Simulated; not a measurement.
Basis-set extrapolation for C$_{3}$H$_{6}$BF, SMILES `BC1(F)CC1` (PBE0-D4/def2-TZVP geometry, frozen core, the Gaussian-basis code of the program). Multiplicity 1, RHF reference.

|  | def2-TZVPP | def2-QZVPP |
| --- | --- | --- |
| HF | -241.258393 | -241.269181 |
| MP2 correlation | -0.846266 | -0.908240 |
| CCSD(T) correlation | -0.917202 | not run |

Energies in hartree. Use E(X) = E(∞) + A·exp(−7.88·√X) for Hartree–Fock and E(X) = E(∞) + B·X^(−2.97) for correlation, with X = 3 and 4, and add CCSD(T) minus MP2 of the smaller set to the MP2 limit.

Q: What is the CCSD(T) energy at the basis-set limit?

A: HF limit: -241.269181 + (-0.010788) × 0.13774 = -241.27067. MP2 limit: -0.908240 + (-0.061974) × 0.74074 = -0.95415. Higher-order term: -0.917202 − (-0.846266) = -0.07094. Total: -242.29576 hartree, 315.5 kJ/mol below CCSD(T)/def2-TZVPP.

Wall-clock times of runs on this molecule (11 atoms): PBE0-D4/def2-TZVPP single point, 2 s; PBE0-D4/def2-TZVP vibrational analysis, 1.8 min. They ran on 4 threads of Arm Neoverse V2. The hosts were shared, so the times are rough. The program was a development build.
